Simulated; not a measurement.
Reactions of C$_{4}$H$_{12}$GeO$_{3}$Se, SMILES `C[O][Ge]([O]C)([O]C)[Se]C`.

Isolated molecules relaxed with PBE0-D4/def2-TZVP; ΔE leaves out vibrations. CCSD(T)/CBS adds triple-zeta CCSD(T) − MP2 to the extrapolated MP2 energy (def2 sets, frozen cores). This one scheme is used for every species. For Ga, Ge, Se outer-core shells are correlated without core-valence functions, which leaves a few kJ/mol of doubt a bond. Scalar relativity is left out up to krypton. Each species was taken in one conformer, which may not be the lowest.

Task: Order these by ΔE at CCSD(T)/CBS, lowest first. (Best estimate.)
A. `C[O][Ge]([O]C)([O]C)[Se]C` + `CNB(F)F` → `C[NH][Ge]([O]C)([O]C)[O]C` + `C[Se]B(F)F`
B. `C[O][Ge]([O]C)([O]C)[Se]C` + CH₃OH → `C[O][Ge]([O]C)([O]C)[O]C` + `C[SeH]`
C. `C[O][Ge]([O]C)([O]C)[Se]C` + `[OH][Ga]([F])[F]` → `C[Se][Ga]([F])[F]` + `C[O][Ge]([OH])([O]C)[O]C`
D. `C[O][Ge]([O]C)([O]C)[Se]C` + `OBCl` → `C[O][Ge]([OH])([O]C)[O]C` + `C[Se]BCl`

Result: C (-26.4 kJ/mol), B (+28.5 kJ/mol), D (+88.9 kJ/mol), A (+110.9 kJ/mol).

Largest T1 diagnostic: 0.015, for `[OH][Ga]([F])[F]`.

Wall-clock times of runs on species here: PBE0-D4/def2-TZVP vibrational analysis (8 runs), 29 s to 3 min each. They ran on 2 to 4 threads of Arm Neoverse V1 (where recorded). Some shared hosts; development build.
